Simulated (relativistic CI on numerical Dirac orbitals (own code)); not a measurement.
**Ac41+: q coefficients and field-shift factors**

Computed by Dirac-Coulomb-Breit CI, orbitals from a KLI potential per configuration, derivatives by finite differences, unscaled Slater integrals, QED left out (own radial code, finite nucleus).

CI space (outside the closed core [Ar] 3d10): 4s2 4p6 4d10 4f2, 4s2 4p6 4d9 4f3, 4s2 4p6 4d10 4f 5s, 4s2 4p5 4d10 4f3, 4s2 4p6 4d10 4f 5p, 4s2 4p6 4d10 5s2, 4s 4p6 4d10 4f3, 4s2 4p6 4d10 5s 5p. Levels of other configurations are missing.

With x = (α/α₀)² − 1 an excitation energy changes as ω = ω₀ + qx; K = 2q/ω₀ is the relative enhancement. Terms are leading LS components, so labels can repeat. The field-shift factor is F = δν/δ⟨r²⟩ for the transition from the lowest level.

Lowest level 4s2 4p6 4d10 4f2 3H_4.

```
                Level  ω₀ (cm⁻¹)  q (cm⁻¹)       K  F (GHz/fm²)
4s2 4p6 4d10 4f2 3F_2      33267      5047   0.303        0.892
4s2 4p6 4d10 4f2 3H_5      92651     91150    1.97         7.84
4s2 4p6 4d10 4f2 1G_4     110922     90640    1.63         8.12
4s2 4p6 4d10 4f2 3F_3     112892     92270    1.63         8.25
4s2 4p6 4d10 4f2 3P_0     124651     13710    0.22         3.18
4s2 4p6 4d10 4f2 3H_6     147828    110700     1.5         10.2
4s2 4p6 4d10 4f2 3P_2     160559     90150    1.12         8.98
4s2 4p6 4d10 4f2 3P_1     185582     93450    1.01         9.61
4s2 4p6 4d10 4f2 3F_4     211891    183600    1.73         16.2
4s2 4p6 4d10 4f2 1I_6     218425    160800    1.47         14.8
4s2 4p6 4d10 4f2 3P_2     266146    181400    1.36           17
4s2 4p6 4d10 4f2 1S_0     370945    171900   0.927         18.3
4s2 4p6 4d9 4f3 5H°_4    2200132     19420  0.0177         69.5
```

At this charge energies of transitions that change n are usually good to better than 1 %, and those within a shell (Δn = 0) to a few per cent.
